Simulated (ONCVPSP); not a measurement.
Building the ONCV potential for radium (Ra) (LDA (Perdew-Zunger), scalar-relativistic).

Ra, optimised norm-conserving Vanderbilt (ONCV), made with ONCVPSP 4.0.1 (LDA (Perdew-Zunger), scalar-relativistic). Core [Xe] 4f14 5d10, reference 6s2 6p6 7s2. Waves: 6s+7s: rc 2.85 bohr, ncon 4, nbas 8, qcut 3.3 1/bohr, 2 projectors; 6p: rc 3.50 bohr, ncon 4, nbas 8, qcut 3.7 1/bohr, 2 projectors, debl 1.2 Ha; d scattering state at 0.24 Ha: rc 3.25 bohr, ncon 4, nbas 7, qcut 3.4 1/bohr, 2 projectors, debl 3.9 Ha. Local part: polynomial inside 1.95 bohr (lpopt 1, dvloc0 0 Ha). Core correction: none.

In the d channel the program set the typed energies aside and used 0.050, 3.950 Ha.

Poles of the logarithmic derivatives, all-electron (AE) and pseudo (PS). s: poles at -1.2, 2.0 (AE) and -1.2, 1.6, 2.6 (PS) Ha. p: poles at -0.5, 1.5, 4.5 (AE) and -0.5, 1.4, 3.1 (PS) Ha. d: poles at 0.5, 3.0 (AE) and 0.5, 3.0 (PS) Ha. Test radii: s 2.90, p 3.55, d 3.31 bohr.

* Cutoffs needed: 3.9 Ha and 7.1 Ha (the cutoffs (Ha) at which the residual kinetic energy of the hardest occupied pseudo-wave falls to 1 and 0.1 mHa per electron) The cutoffs count occupied waves only; projector 2 of the d channel, the hardest unoccupied one, needs 10 Ha at the loose tolerance.
* Ghost test: no bound ghost flagged; GHOST(+) flagged for s at 50.6 eV
* Largest excitation error: -4.6 meV (all-electron minus pseudo) for 6s2 6p6 7s0, out of 4 test configurations

Timing: the ONCVPSP run behind this took 6.1 s of wall time on one thread (processor not recorded).
